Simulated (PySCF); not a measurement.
# Dipole response of Ra⁶³⁺ (radium, charge +63)

[Ar] 3d7, high-spin 4F determinant. All numbers are calculated (PySCF 2.14, scalar relativity by spin-free X2C-1e, in an even-tempered Gaussian basis (17 s from 18 bohr⁻², ratio 2.5; 13 p from 23 bohr⁻², ratio 2.5; 7 d from 23 bohr⁻², ratio 2.5; 4 f from 91 bohr⁻², ratio 2.7; 3 g from 140 bohr⁻², ratio 2.7)). Coupled (time-dependent) response in atomic units; α is the mean over directions.

```
method  mean α (bohr³)  C₆ (like pair)      S(−4)
   UHF       0.0009270       5.110e-05  5.772e-07
  PBE0       0.0009287       5.112e-05  5.894e-07
```

S(−4) is the Cauchy moment in α(ω) = α(0) + S(−4) ω² + …

Spin-orbit coupling is absent.

α(iu) at PBE0:

```
u (hartree)  α(iu) (bohr³)
          0      0.0009287
       8.00      0.0008937
       16.0      0.0008132
       32.0      0.0006546
       48.0      0.0005536
       64.0      0.0004883
       80.0      0.0004399
        120      0.0003494
        160      0.0002809
        240      0.0001863
        400      9.381e-05
```

For an ion, C₆ is the dispersion term alone; charge-induced terms of lower order in 1/R come first.

Spin-orbit coupling is strong in this species (close to jj coupling), so the high-spin LS determinant is a model state, not a physical level.
